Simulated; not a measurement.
Reaction (redistribution): `[CH3][AlH][CH2]CCl` + `OC(F)([SiH3])[SeH]` → `[SiH3][AlH][CH2]CCl` + `CC(O)(F)[SeH]`

Isolated molecules relaxed with PBE0-D4/def2-TZVP; ΔE leaves out vibrations. CCSD(T)/CBS is the MP2 limit (def2-TZVPP, def2-QZVPP) plus CCSD(T) − MP2 in def2-TZVPP, frozen cores. DFT in def2-TZVPP. B3LYP here is the variant with VWN-RPA as its local correlation; programs differ in this. For Se outer-core shells are correlated without core-valence functions, which leaves a few kJ/mol of doubt a bond. Scalar relativity is left out up to krypton. Each species was taken in one conformer, which may not be the lowest.

Task: Is it downhill or uphill in electronic energy at CCSD(T)/CBS, and by how much? (Estimate.)

Result: Computed: Downhill: ΔE = -18.7 kJ/mol.

Task: What do these levels give: ωB97M-V, B2PLYP, PBE, r2SCAN, B3LYP, HF/def2-TZVPP, MP2/def2-TZVPP, CCSD/def2-TZVPP, CCSD(T)/def2-TZVPP, MP2/def2-QZVPP, SCS-MP2/def2-QZVPP, HF/CBS(def2)? (Estimate.)

Result: the program gave: ωB97M-V -11.8, B2PLYP -16.4, PBE -25.2, r2SCAN -21.1, B3LYP -17.6, HF/def2-TZVPP -27.9, MP2/def2-TZVPP -14.9, CCSD/def2-TZVPP -23.9, CCSD(T)/def2-TZVPP -22.9, MP2/def2-QZVPP -12.0, SCS-MP2/def2-QZVPP -13.7, HF/CBS(def2) -26.3 kJ/mol.

Largest T1 diagnostic among the species: 0.012.

In def2-TZVPP, CCSD(T) changes the Hartree–Fock value by +5.0 kJ/mol (the triples alone add +1.0 kJ/mol) and MP2 changes it by +13.0 kJ/mol. From PBE to PBE0 (25 % exact exchange), in def2-TZVPP and without D4, ΔE moves by −3.5 kJ/mol.

Wall times of runs on species here (10 to 13 atoms): PBE0-D4/def2-TZVPP single point (4 runs), 2.9 to 4.9 s each; wB97M-V/def2-TZVPP single point (4 runs), 10 to 18 s each; PBE0-D4/def2-TZVP relaxation (4 runs), 30 to 44 s each; CCSD(T)/def2-TZVPP single point (4 runs), 3.1 to 4.8 min each. They ran on 4 threads of various AMD EPYC and Arm Neoverse processors. The hosts were shared with other jobs. The program was a development build.
